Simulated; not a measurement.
## Nudged elastic band run: C2H8ClIn

input.yaml

```yaml
crystal:
  periodic: [false, false, false]
  atoms:
    - { symbol: In, position_ang: [0.00243, -0.18269, -0.224332] }
    - { symbol: Cl, position_ang: [-0.004799, -0.745007, 2.103549] }
    - { symbol: C, position_ang: [2.009762, -0.045006, -0.969854] }
    - { symbol: H, position_ang: [2.422075, -1.059849, -1.071339] }
    - { symbol: H, position_ang: [2.047366, 0.457073, -1.946418] }
    - { symbol: H, position_ang: [2.621357, 0.508063, -0.243447] }
    - { symbol: C, position_ang: [-2.001858, -0.019664, -0.97365] }
    - { symbol: H, position_ang: [-2.540392, -0.953376, -0.756938] }
    - { symbol: H, position_ang: [-2.507915, 0.802285, -0.446835] }
    - { symbol: H, position_ang: [-2.021311, 0.172319, -2.055096] }
    - { symbol: H, position_ang: [0.080699, 2.551392, 0.618077] }
    - { symbol: H, position_ang: [0.062986, 2.116061, 1.245882] }
basis:
  gaussian: { orbitals: def2-SVP }
hamiltonian:
  xc: pbe0
  dispersion: d4
neb:
  order_check: false
  images: 5
  f_tol: 0.05
  max_iterations: 60
  final_atoms:
    - { symbol: In, position_ang: [0.02068036, 0.7913611, -0.4493266] }
    - { symbol: Cl, position_ang: [0.01064297, -0.08152072, 2.50344794] }
    - { symbol: C, position_ang: [1.93508913, 0.02699574, -1.10495042] }
    - { symbol: H, position_ang: [1.94753233, -1.07100716, -1.03907141] }
    - { symbol: H, position_ang: [2.10982893, 0.30459614, -2.15589573] }
    - { symbol: H, position_ang: [2.7538267, 0.43271131, -0.49471027] }
    - { symbol: C, position_ang: [-1.90991459, 0.0576695, -1.09454501] }
    - { symbol: H, position_ang: [-2.15381074, -0.85157303, -0.52325178] }
    - { symbol: H, position_ang: [-2.69728313, 0.8032152, -0.91612701] }
    - { symbol: H, position_ang: [-1.89607912, -0.20491559, -2.1626088] }
    - { symbol: H, position_ang: [0.03433949, 2.22613623, 0.6044797] }
    - { symbol: H, position_ang: [0.01554766, 1.16793227, 2.11215841] }
  initial_path:
    images:
      - { positions_ang: [[0.00243, -0.18269, -0.224332], [-0.004799, -0.745007, 2.103549], [2.009762, -0.045006, -0.969854], [2.422075, -1.059849, -1.071339], [2.047366, 0.457073, -1.946418], [2.621357, 0.508063, -0.243447], [-2.001858, -0.019664, -0.97365], [-2.540392, -0.953376, -0.756938], [-2.507915, 0.802285, -0.446835], [-2.021311, 0.172319, -2.055096], [0.080699, 2.551392, 0.618077], [0.062986, 2.116061, 1.245882]] }
      - { positions_ang: [[0.0014171, -0.12318318, -0.15063445], [-0.00430229, -0.50798553, 2.33123283], [1.96928959, -0.02800116, -1.01035769], [2.35382147, -1.05275571, -1.13836071], [1.94930291, 0.47955357, -1.98541818], [2.63346475, 0.5177653, -0.32667065], [-1.96372279, -0.01013736, -1.01409615], [-2.5097549, -0.94343247, -0.79671516], [-2.50233639, 0.8301139, -0.55815583], [-1.90909358, 0.13861022, -2.09822739], [0.08481609, 2.35122183, 0.63553567], [0.06749804, 1.94983162, 1.39146671]] }
      - { positions_ang: [[0.00040419, -0.06367637, -0.07693689], [-0.00380558, -0.27096407, 2.55891666], [1.92881718, -0.01099633, -1.05086138], [2.28556794, -1.04566243, -1.20538242], [1.85123982, 0.50203414, -2.02441835], [2.6455725, 0.52746759, -0.4098943], [-1.92558758, -0.00061073, -1.05454231], [-2.4791178, -0.93348895, -0.83649232], [-2.49675777, 0.85794279, -0.66947666], [-1.79687616, 0.10490144, -2.14135878], [0.08893318, 2.15105166, 0.65299433], [0.07201008, 1.78360224, 1.53705142]] }
      - { positions_ang: [[-0.00060871, -0.00416955, -0.00323934], [-0.00330887, -0.0339426, 2.78660049], [1.88834476, 0.00600851, -1.09136507], [2.21731441, -1.03856914, -1.27240413], [1.75317673, 0.52451471, -2.06341853], [2.65768025, 0.53716989, -0.49311795], [-1.88745238, 0.00891591, -1.09498846], [-2.4484807, -0.92354542, -0.87626948], [-2.49117916, 0.88577169, -0.78079748], [-1.68465874, 0.07119265, -2.18449017], [0.09305027, 1.95088149, 0.670453], [0.07652212, 1.61737286, 1.68263613]] }
      - { positions_ang: [[0.00648765, 0.26100733, -0.15193509], [0.00134175, -0.04980197, 2.69221631], [1.90392622, 0.01300425, -1.09589352], [2.12738705, -1.04938181, -1.19462655], [1.8720608, 0.45120852, -2.09424426], [2.68972906, 0.50235036, -0.49364873], [-1.89493978, 0.0251671, -1.09484065], [-2.35025738, -0.89955463, -0.75859692], [-2.55988048, 0.85825286, -0.82590733], [-1.7551322, -0.02084343, -2.17719638], [0.07348001, 2.04263307, 0.6484619], [0.0561973, 1.46755933, 1.82581022]] }
      - { positions_ang: [[0.013584, 0.52618421, -0.30063085], [0.00599236, -0.06566135, 2.59783212], [1.91950768, 0.01999999, -1.10042197], [2.03745969, -1.06019448, -1.11684898], [1.99094486, 0.37790233, -2.12507], [2.72177788, 0.46753084, -0.4941795], [-1.90242718, 0.0414183, -1.09469283], [-2.25203406, -0.87556383, -0.64092435], [-2.62858181, 0.83073403, -0.87101717], [-1.82560566, -0.11287951, -2.16990259], [0.05390975, 2.13438465, 0.6264708], [0.03587248, 1.3177458, 1.96898431]] }
      - { positions_ang: [[0.02068036, 0.7913611, -0.4493266], [0.01064297, -0.08152072, 2.50344794], [1.93508913, 0.02699574, -1.10495042], [1.94753233, -1.07100716, -1.03907141], [2.10982893, 0.30459614, -2.15589573], [2.7538267, 0.43271131, -0.49471027], [-1.90991459, 0.0576695, -1.09454501], [-2.15381074, -0.85157303, -0.52325178], [-2.69728313, 0.8032152, -0.91612701], [-1.89607912, -0.20491559, -2.1626088], [0.03433949, 2.22613623, 0.6044797], [0.01554766, 1.16793227, 2.11215841]] }
```

Command:

```bash
$ dft run input.yaml --threads 4 --pin off --max-ram 5120MiB --backend cpu --events-out ev --progress --plain --runs-dir out
```

Output, in part (warnings, iteration lines, the closing report on the highest movable image, with atoms numbered from 0):

```
NEB end point (image 0): max|allowed force component| = 3.565e-3 eV/Å (the criterion of neb.relax_end_points is 1.000e-2)
NEB end point (image 6): max|allowed force component| = 1.611e-2 eV/Å (the criterion of neb.relax_end_points is 1.000e-2)
NEB iter   1: max|band force component| = 3.012e0 eV/Å  barrier→ = 1.7693 eV  barrier← = 0.6646 eV  Δτ_max = 0.2000 Å  (183 SCF iters)
NEB iter   2: max|band force component| = 3.358e0 eV/Å  barrier→ = 1.2107 eV  barrier← = 0.1060 eV  Δτ_max = 0.1030 Å  (141 SCF iters)
NEB iter   3: max|band force component| = 1.460e0 eV/Å  barrier→ = 1.1588 eV  barrier← = 0.0540 eV  Δτ_max = 0.2000 Å  (143 SCF iters)
NEB iter   4: max|band force component| = 4.082e-1 eV/Å  barrier→ = 1.1398 eV  barrier← = 0.0351 eV  CI = image 5  Δτ_max = 0.1760 Å  (142 SCF iters)
NEB iter   5: max|band force component| = 4.065e-1 eV/Å  barrier→ = 1.1729 eV  barrier← = 0.0682 eV  CI = image 5  Δτ_max = 0.0780 Å  (141 SCF iters)
NEB iter   6: max|band force component| = 1.595e-1 eV/Å  barrier→ = 1.1665 eV  barrier← = 0.0618 eV  CI = image 5  Δτ_max = 0.0452 Å  (143 SCF iters)
NEB iter   7: max|band force component| = 5.059e-2 eV/Å  barrier→ = 1.1645 eV  barrier← = 0.0598 eV  CI = image 5  Δτ_max = 0.0261 Å  (138 SCF iters)
NEB iter   8: max|band force component| = 4.566e-2 eV/Å  barrier→ = 1.1639 eV  barrier← = 0.0592 eV  CI = image 5  Δτ_max = 0.0000 Å  (270 SCF iters)
Total energy: -19888.16311947 eV, -730.8765139592 hartree
Atom 0 at     0.015262     0.533954    -0.435230 Å, force     0.000648     0.020101     0.002604 eV/Å
Atom 1 at     0.017363     0.032159     2.361864 Å, force    -0.001080    -0.014225     0.003174 eV/Å
Atom 2 at     2.010513     0.019384    -1.048030 Å, force    -0.012392    -0.018187    -0.016378 eV/Å
Atom 3 at     2.109199    -1.072044    -1.143721 Å, force     0.001200     0.025112     0.000742 eV/Å
Atom 4 at     2.229336     0.479455    -2.023823 Å, force     0.001886    -0.007219     0.018263 eV/Å
Atom 5 at     2.733730     0.386967    -0.307897 Å, force    -0.000759    -0.001299     0.003661 eV/Å
Atom 6 at    -1.990009     0.040630    -1.035058 Å, force     0.001257    -0.013604     0.007448 eV/Å
Atom 7 at    -2.276085    -0.921558    -0.583711 Å, force     0.008679     0.024571    -0.014842 eV/Å
Atom 8 at    -2.685286     0.818006    -0.689983 Å, force     0.004053    -0.005670    -0.001143 eV/Å
Atom 9 at    -2.055503    -0.047591    -2.129485 Å, force    -0.004230    -0.005587     0.015951 eV/Å
Atom 10 at     0.034020     2.044762     0.682931 Å, force    -0.001907    -0.014956    -0.015225 eV/Å
Atom 11 at     0.027860     1.287477     1.631743 Å, force     0.002645     0.010963    -0.004257 eV/Å
Dipole moment:    -0.003154     0.025899    -0.510553 e Å
```

It converged. A vibrational analysis at the climbing image gives one clearly imaginary mode, 453i cm⁻¹: a first-order saddle point. The orbitals stay closed-shell, which can raise the energy where a bond breaks towards radicals; this wasn't checked here.

Final band (atoms are numbered from 1 in the order of the input):

```tsv
image	path coordinate (Å)	energy (kJ/mol)	In1–Cl2 (Å)	H11–H12 (Å)	In1–H11 (Å)
0	0.00	0.0	2.39	0.76	2.86
1	0.38	0.8	2.40	0.76	2.81
2	0.77	8.8	2.42	0.77	2.56
3	1.15	33.6	2.49	0.79	2.29
4	1.54	82.7	2.66	0.89	2.05
5	1.92	112.3	2.84	1.21	1.88
6	2.74	106.6	3.08	1.84	1.78
```

Run time: 89 s on 4 threads of Arm Neoverse V1, on a shared host, peak memory 0.3 GiB.
